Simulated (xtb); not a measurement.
Cl$_{3}$OSi, charge -1, singlet, geometry from GFN2-xTB (a state made from the parent by changing its charge). Base run: GFN0-xTB (xtb 6.7.1).

Here is a job for xtb.
```
$ xtb mol.xyz --gfn 0 --chrg -1 --json

# file mol.xyz
5

O      0.04498458    -0.00987836     1.97627383
Si     0.01041740    -0.00228760     0.45765975
Cl     1.76168184    -0.61555035    -0.47904920
Cl    -0.36070435     1.84572936    -0.41843612
Cl    -1.43072573    -1.22364646    -0.40942215
```

Variants of this job, named by their change:

```csv
change,ΔE vs base (kcal/mol),HOMO-LUMO gap (eV)
base,0.000,6.16
file = coord,0.000,6.16
etemp = 10,0.000,6.16
acc = 1000,0.000,6.16
etemp = 5000,-0.101,6.16
etemp = 1000,0.000,6.16
```
